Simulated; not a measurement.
The numbers below are computed, except where a source is named.
All-electron atom: Ra in [Rn] 7s2. Code: a radial shooting solver on a logarithmic mesh with Libxc functionals. Model: Dirac Kohn-Sham, PBE, spin-unpolarised, spherical densities, point nucleus.

Radial electron density D(r) = 4 pi r^2 rho(r):

```
   r/bohr * D(r) (the largest magnitude, 168, reaches the edge; | marks zero)
0.0007831 |   *
0.0009264 |    *
 0.001087 |      *
 0.001276 |       *
 0.001497 |         *
 0.001771 |            *
 0.002078 |              *
 0.002439 |                 *
 0.002862 |                     *
 0.003386 |                        *
 0.003973 |                            *
 0.004662 |                                *
 0.005471 |                                    *
 0.006472 |                                       *
 0.007595 |                                         *
 0.008913 |                                          *
  0.01046 |                                          *
  0.01237 |                                         *
  0.01452 |                                       *
  0.01704 |                                      *
     0.02 |                                     *
  0.02347 |                                       *
  0.02776 |                                           *
  0.03257 |                                                *
  0.03823 |                                                    *
  0.04486 |                                                      *
  0.05307 |                                                    *
  0.06227 |                                               *
  0.07308 |                                            *
  0.08576 |                                            *
   0.1014 |                                                *
    0.119 |                                                    *
   0.1397 |                                                  *
   0.1639 |                                          *
   0.1939 |                                 *
   0.2276 |                              *
   0.2671 |                                 *
   0.3134 |                                    *
   0.3708 |                                *
   0.4351 |                        *
   0.5106 |                *
   0.5992 |            *
   0.7031 |          *
   0.8318 |         *
   0.9761 |      *
    1.145 |    *
    1.344 |   *
     1.59 |  *
    1.866 | *
     2.19 |*
     2.57 |*
     3.04 *
    3.567 *
    4.186 *
    4.912 *
    5.811 *
    6.819 *
    8.003 *
    9.391 *
    11.11 *
    13.04 *
```

D(r) has 4 maxima, at r = 0.00958, 0.0449, 0.125, 0.313 bohr, and minima at 0.0192, 0.0792, 0.224 bohr, inside which lie 2.05, 10.93, 30.15 electrons.

Time and hardware: the calculation behind this took 0.19 s of wall time on one thread (processor not recorded).
